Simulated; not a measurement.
Reactions of CH$_{6}$GaSSb (`[SH][GaH][CH2][SbH2]`).

Gas-phase electronic energies from the program, PBE0-D4/def2-TZVP geometries. CBS: MP2 limit from def2 TZ/QZ plus the TZ coupled-cluster correction, frozen cores. This one scheme is used for every species. Elements past krypton have def2 core potentials. For Ga, Sb, Se, Te outer-core shells are correlated without core-valence functions, which leaves a few kJ/mol of doubt a bond. Scalar relativity is left out up to krypton. Each species was taken in one conformer, which may not be the lowest.

```
                                                                       reaction  MP2/CBS(def2) (eV)
                     `[SH][GaH][CH2][SbH2]` + H₂ → `[SH][GaH2]` + `[CH3][SbH2]`                0.08
    `[SH][GaH][CH2][SbH2]` + `OC[SiH2]F` → `OC[SiH2][SbH2]` + `F[CH2][GaH][SH]`                2.27
      `[SH][GaH][CH2][SbH2]` + `[SiH3]CS` → `SC[SiH2][SbH2]` + `[CH3][GaH][SH]`               -0.46
`[SH][GaH][CH2][SbH2]` + `N[SiH](O)F` → `N[SiH](F)[O][SbH2]` + `[CH3][GaH][SH]`               -0.11
   `[SH][GaH][CH2][SbH2]` + `CCB[SeH]` → `[SH][GaH][BH][SeH]` + `CC[CH2][SbH2]`                0.64
                    `[SH][GaH][CH2][SbH2]` + H–F → `F[CH2][GaH][SH]` + `[SbH3]`                1.41
               `[SH][GaH][CH2][SbH2]` + H₂Te → `[SbH2][TeH]` + `[CH3][GaH][SH]`               -0.95
      `[SH][GaH][CH2][SbH2]` + `O[SiH3]` → `[SiH3][O][GaH][SH]` + `[CH3][SbH2]`               -0.65
                  `[SH][GaH][CH2][SbH2]` + H–F → `[F][GaH][SH]` + `[CH3][SbH2]`               -0.68
            `[SH][GaH][CH2][SbH2]` + `CNC` → `C[N](C)[SbH2]` + `[CH3][GaH][SH]`                0.23
```

Q: Give the CCSD(T)/CBS values in the same order. (An estimate is asked.)

A: The calculation gave: -0.03, 2.12, -0.47, -0.17, 0.57, 1.20, -0.91, -0.69, -0.74, 0.23 eV.

Largest T1 diagnostic: 0.014, for `[SH][GaH][BH][SeH]`.

Wall times of runs on species here (2 to 13 atoms): PBE0-D4/def2-TZVP relaxation (24 runs), 0.15 s to 2.9 min each on 2 to 4 threads, plus one NVIDIA H100 GPU for one of the runs; PBE0-D4/def2-TZVP vibrational analysis (19 runs), 0.15 s to 4.4 min each on 2 to 4 threads, plus one NVIDIA H100 GPU for one of the runs. They ran on various AMD EPYC, Arm Neoverse and Intel Xeon processors (where recorded). Some hosts and some GPUs were shared with other jobs. The program was a development build.
